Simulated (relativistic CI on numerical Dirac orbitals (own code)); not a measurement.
## Electric-dipole lines of Md LXX

Method of calculation: Dirac-Coulomb-Breit CI, separate exchange-only KLI orbitals for each configuration, QED by a radiative potential, unscaled Slater integrals (own radial code, finite nucleus).

Configuration list (outside the closed core [Ar] 3d10): 4s2 4p2, 4s2 4p 4d, 4s 4p3, 4s2 4d2, 4p4, 4s2 4p 4f, 4s 4p2 4d, 4s2 4f2, 4s 4p2 4f, 4p2 4d2, 4s2 4d 4f, 4s 4p 4d2, 4p3 4d, 4p2 4f2, 4s 4p 4d 4f, 4p3 4f, 4s 4p 4f2, 4s2 4d 5s, 4p2 4d 4f, 4s2 4p 5s, 4s2 4f 5s, 4s2 4p 5p, 4s 4p 4d 5s, 4p3 5s, 4s2 4p 5d, 4s 4p2 5s, 4s 4p 4f 5s, 4s2 4p 5f, 4p2 4d 5s, 4s2 4p 5g, 4s 4p2 5p, 4s2 5s2, 4p2 4f 5s, 4s 4p2 5d, 4s2 4p 6s, 4s 4p2 5f. Levels of other configurations are missing.

| λ vac (Å) | Lower | Upper | A (s⁻¹) | gf | Branching (%) |
| --- | --- | --- | --- | --- | --- |
| 15.305 | 4s2 4p 4d 3F°_2 [6] | 4s2 4d2 3F_2 [58] | 1.16e+13 | 2.04e+00 | 42.8 |
| 15.457 | 4s 4p2 4d 3D_1 [10] | 4s 4p 4d2 3D°_1 [93] | 2.25e+13 | 2.42e+00 | 98.8 |
| 15.488 | 4s 4p2 4d 3D_2 [11] | 4s 4p 4d2 3D°_2 [94] | 2.24e+13 | 4.04e+00 | 88.1 |
| 15.492 | 4s2 4p2 3P_0 [1] | 4s2 4p 4d 3D°_1 [7] | 2.10e+13 | 2.26e+00 | 99.8 |
| 15.531 | 4s2 4p2 3P_1 [2] | 4s2 4p 4d 3P°_1 [29] | 1.39e+13 | 1.50e+00 | 87.5 |
| 15.543 | 4s 4p3 1P°_1 [5] | 4s 4p2 4d 3F_2 [52] | 1.17e+13 | 2.11e+00 | 46.2 |
| 15.590 | 4s2 4p2 3P_1 [2] | 4s2 4p 4d 3D°_2 [26] | 7.43e+12 | 1.35e+00 | 39.7 |
| 15.598 | 4s 4p3 1P°_1 [5] | 4s 4p2 4d 3D_1 [51] | 1.97e+13 | 2.16e+00 | 77.3 |
| 15.599 | 4s 4p3 3P°_2 [4] | 4s 4p2 4d 3D_2 [48] | 1.58e+13 | 2.89e+00 | 93.3 |
| 15.658 | 4s2 4p 4f 3G_4 [19] | 4s2 4d 4f 3H°_5 [171] | 1.32e+13 | 5.33e+00 | 96.5 |
| 15.665 | 4s 4p2 4f 3F°_4 [32] | 4s 4p 4d 4f 3G_5 [251] | 1.54e+13 | 6.23e+00 | 96.7 |
| 15.671 | 4s 4p3 3P°_2 [4] | 4s 4p2 4d 3D_3 [46] | 9.25e+12 | 2.38e+00 | 70.9 |
| 15.683 | 4s2 4p2 1D_2 [3] | 4s2 4p 4d 3F°_3 [27] | 1.22e+13 | 3.14e+00 | 100.0 |
| 15.717 | 4s2 4p2 1D_2 [3] | 4s2 4p 4d 3D°_2 [26] | 1.13e+13 | 2.09e+00 | 60.2 |
| 15.723 | 4s 4p2 4f 3F°_4 [32] | 4s 4p 4d 4f 3F_4 [250] | 1.52e+13 | 5.08e+00 | 94.7 |
| 15.740 | 4s 4p2 4f 3F°_3 [31] | 4s 4p 4d 4f 3G_4 [227] | 1.43e+13 | 4.80e+00 | 94.4 |
| 15.776 | 4s2 4p 4f 3G_3 [16] | 4s2 4d 4f 3H°_4 [154] | 1.48e+13 | 4.99e+00 | 98.4 |
| 15.840 | 4s2 4p 4d 3F°_3 [9] | 4s2 4d2 1G_4 [77] | 9.86e+12 | 3.34e+00 | 98.6 |
| 15.935 | 4s2 4p 4d 3D°_1 [7] | 4s2 4d2 3F_2 [58] | 1.51e+13 | 2.88e+00 | 55.8 |
| 17.184 | 4s2 4p 4d 3F°_3 [9] | 4s 4p2 4d 1F_3 [70] | 6.49e+12 | 2.01e+00 | 73.2 |
| 17.210 | 4s2 4p 4d 3F°_2 [6] | 4s 4p2 4d 3G_3 [50] | 7.65e+12 | 2.38e+00 | 60.4 |
| 17.250 | 4s2 4p 4d 3F°_3 [27] | 4s 4p2 4d 3F_3 [184] | 1.36e+13 | 4.25e+00 | 48.4 |
| 17.252 | 4s2 4p2 1D_2 [3] | 4s 4p3 3S°_1 [25] | 9.31e+12 | 1.25e+00 | 66.8 |
| 17.324 | 4s2 4p2 1D_2 [3] | 4s 4p3 1D°_2 [24] | 1.03e+13 | 2.31e+00 | 98.5 |
| 17.407 | 4s2 4p 4d 3D°_1 [7] | 4s 4p2 4d 3F_2 [52] | 1.08e+13 | 2.46e+00 | 42.9 |
| 17.564 | 4s2 4p 4d 3F°_3 [9] | 4s 4p2 4d 3F_4 [65] | 5.06e+12 | 2.11e+00 | 78.7 |
| 17.590 | 4s2 4p 4d 3P°_2 [8] | 4s 4p2 4d 3D_3 [63] | 8.93e+12 | 2.90e+00 | 88.7 |
| 32.706 | 4s2 4p2 3P_2 [12] | 4s2 4p 4d 3D°_3 [37] | 2.62e+12 | 2.95e+00 | 99.1 |
| 33.501 | 4s2 4p2 3P_1 [2] | 4s2 4p 4d 3P°_2 [8] | 1.32e+12 | 1.11e+00 | 88.0 |
| 33.927 | 4s2 4p2 1D_2 [3] | 4s2 4p 4d 3F°_3 [9] | 1.17e+12 | 1.42e+00 | 100.0 |

Terms are leading LS components. Brackets give the number of a level in order of energy, since labels repeat. The list gives strong lines, with weight on those to low levels, without lines whose two gauges differ by over a factor of 2.5, among the lowest 400 of 1751 levels, so that lines to higher ones, which can be the strongest, are missing. Levels whose partners in the same complex of configurations lie outside the list can be far off, and so can their lines. Rates are taken at the computed energies, electric ones in the length gauge.

At this charge energies of transitions that change n are usually good to better than 1 %, and those within a shell (Δn = 0) to a few per cent.

Problem. From the table, what is the radiative lifetime of 4s2 4d2 3F_2?

Solution. The listed rates from this level add up to about 2.67e+13 s⁻¹, 99 % of its decay; with all channels τ = 3.69e-14 s.

LS names give the leading component of a level, which can be under half, so a name can repeat, a term be missing and a line seem to break the LS rules.

The run behind this took 3.2 s of wall time on one thread (processor not recorded).
